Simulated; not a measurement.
Reactions of C2H5FGaN (`[CH3][GaH][C](=N)F`).

Computed with an electronic-structure code on PBE0-D4/def2-TZVP structures; ΔE is electronic, products minus reactants. CCSD(T)/CBS adds triple-zeta CCSD(T) − MP2 to the extrapolated MP2 energy (def2 sets, frozen cores). This one scheme is used for every species. Functionals use def2-TZVPP. B3LYP here is the variant with VWN-RPA as its local correlation; programs differ in this. For Ga outer-core shells are correlated without core-valence functions, which leaves a few kJ/mol of doubt a bond. Scalar relativity is left out up to krypton. Each species was taken in one conformer, which may not be the lowest.

```tsv
reaction	PBE0-D4 (kJ/mol)	B2PLYP (kJ/mol)	CCSD/CBS(def2) (kJ/mol)	B3LYP-D4 (kJ/mol)	CCSD(T)/CBS(def2) (kJ/mol)
`[CH3][GaH][C](=N)F` + `COCF` → `[CH3][GaH][O]CF` + `CC(=N)F`	-143	-145	-147	-142	-145
`[CH3][GaH][C](=N)F` + `CB1CC1` → `[CH3][GaH][B]1CC1` + `CC(=N)F`	9	17	11	17	11
`[CH3][GaH][C](=N)F` + `C#CO[SiH3]` → `C#[C][GaH][CH3]` + `N=C(F)O[SiH3]`	-97	-98	-105	-91	-104
`[CH3][GaH][C](=N)F` + CH₃OH → `C[O][GaH][CH3]` + `N=CF`	-64	-71	-68	-69	-68
`[CH3][GaH][C](=N)F` + HCl → `N=C(F)Cl` + `[CH3][GaH2]`	52	59	68	58	67
`[CH3][GaH][C](=N)F` + `C=N` → `C=[N][GaH][CH3]` + `N=CF`	-29	-32	-28	-31	-28
`[CH3][GaH][C](=N)F` + `N=C[SiH3]` → `[CH3][GaH]/[N]=C\[SiH3]` + `N=CF`	-35	-35	-32	-37	-33
`[CH3][GaH][C](=N)F` + `OCF` → `[CH3][GaH][O]CF` + `N=CF`	-72	-78	-76	-77	-75
`[CH3][GaH][C](=N)F` + H–F → `[CH3][GaH][F]` + `N=CF`	-102	-112	-103	-108	-99
```

Largest T1 diagnostic: 0.015, for `[CH3][GaH]/[N]=C\[SiH3]`.

Wall-clock times of runs on species here (2 to 13 atoms): PBE0-D4/def2-TZVPP single point (22 runs), 0.15 to 7.5 s each on 2 to 4 threads, plus one NVIDIA H100 GPU for one of the runs; PBE0-D4/def2-TZVP vibrational analysis (19 runs), 1.2 s to 4 min each on 2 to 4 threads, plus one NVIDIA H100 GPU for one of the runs. They ran on various AMD EPYC, Arm Neoverse and Intel Xeon processors (where recorded). Some hosts and some GPUs were shared, so the times are rough. The program was a development build.
